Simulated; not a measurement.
Reaction (ligand exchange at the Si–C bond): `NCC([SiH3])S` + `NC(O)(F)F` → `OC(F)(F)N[SiH3]` + `NCCS`

Program: an electronic-structure code. Geometries: PBE0-D4/def2-TZVP. ΔE: electronic, gas phase. CBS: MP2 limit from def2 TZ/QZ plus the TZ coupled-cluster correction, frozen cores. DFT in def2-TZVPP. B3LYP here is the variant with VWN-RPA as its local correlation; programs differ in this. One conformer a species, not always the lowest.

| level | ΔE (kJ/mol) | difference from CCSD(T)/CBS |
| --- | --- | --- |
| r2SCAN-D4 | -50.8 | -0.4 |
| PBE | -48.4 | 2.0 |
| r2SCAN | -52.0 | -1.6 |
| PBE0 | -50.2 | 0.2 |
| B3LYP | -60.9 | -10.5 |
| HF/def2-TZVPP | -68.2 | -17.8 |
| SCS-MP2/def2-TZVPP | -53.6 | -3.2 |
| CCSD(T)/def2-TZVPP | -49.5 | 0.9 |
| MP2/def2-QZVPP | -50.5 | -0.1 |
| MP2/CBS(def2) | -50.4 | 0.0 |
| CCSD(T)/CBS | -50.4 | 0 |

Largest T1 diagnostic among the species: 0.011.

In def2-TZVPP, CCSD(T) changes the Hartree–Fock value by +18.7 kJ/mol (the triples alone add +3.1 kJ/mol) and MP2 changes it by +18.7 kJ/mol. The D4 term adds +7.5 kJ/mol with B3LYP and +4.0 kJ/mol with PBE0; it sums over pairs of atoms, weighted by their polarisabilities, and B3LYP, whose exchange is more repulsive, gets the larger term.

CCSD(T)/CBS has its own doubt, a few kJ/mol and more with outer-core shells, so smaller differences from it don't rank the levels.

Wall-clock times of runs on species here (8 to 14 atoms): PBE0-D4/def2-TZVPP single point (4 runs), 1.9 to 4.5 s each; MP2/def2-QZVPP single point (4 runs), 15 to 44 s each; PBE0-D4/def2-TZVP relaxation (4 runs), 24 to 62 s each; CCSD(T)/def2-TZVPP single point (4 runs), 2 to 7.1 min each. They ran on 2 to 4 threads of various AMD EPYC, Arm Neoverse and Intel Xeon processors. The hosts were shared, and the program was a development build.
